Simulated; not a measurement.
Reactions of C2H6F2GeO (`CC[O][GeH]([F])[F]`).

Computed with an electronic-structure code on PBE0-D4/def2-TZVP structures; ΔE is electronic, products minus reactants. CBS: MP2 limit from def2 TZ/QZ plus the TZ coupled-cluster correction, frozen cores. This one scheme is used for every species, atoms too. Open shells (•) are unrestricted, without spin–orbit coupling. Spin–orbit coupling would lower the free atoms: a little for C, F, O; clearly for Ge. Elements past krypton have def2 core potentials. For Ge, Sn outer-core shells are correlated without core-valence functions, so the limit isn't a true one: a few kJ/mol of doubt a bond, and 10 to 20 or more in all where bonds break to atoms. Scalar relativity is left out up to krypton. One conformer a species, not always the lowest.

**Question.** Order these by ΔE at CCSD(T)/CBS, lowest first. (Best estimate.)
A. `CC[O][GeH]([F])[F]` → 2 C• + 2 F• + Ge• + 6 H• + O•
B. `CC[O][GeH]([F])[F]` + H₂O → `[OH][GeH]([F])[F]` + ethanol
C. `CC[O][GeH]([F])[F]` → `[F][GeH2][F]` + acetaldehyde
D. `CC[O][GeH]([F])[F]` + `[NH2][AlH][NH2]` → `C[CH2][Al]([NH2])[NH2]` + `[OH][GeH]([F])[F]`
E. `CC[O][GeH]([F])[F]` + H₂ → `[F][GeH2][F]` + ethanol
F. `CC[O][GeH]([F])[F]` + `C[O][SnH]([OH])[Cl]` → `C[O][SnH]([Cl])[O]C` + `C[O][GeH]([F])[F]`

**Answer.** D (-17.5 kcal/mol), B (-0.1 kcal/mol), E (+6.9 kcal/mol), F (+15.4 kcal/mol), C (+31.3 kcal/mol), A (+1089.5 kcal/mol).

Largest T1 diagnostic: 0.014, for `CC=O`.

Wall times of runs on species here: PBE0-D4/def2-TZVP vibrational analysis (10 runs), 0.15 s to 3.4 min each. They ran on 2 to 4 threads of various AMD EPYC, Arm Neoverse and Intel Xeon processors (where recorded), plus one NVIDIA H100 GPU for one of the runs. Some shared hosts and GPUs; development build.
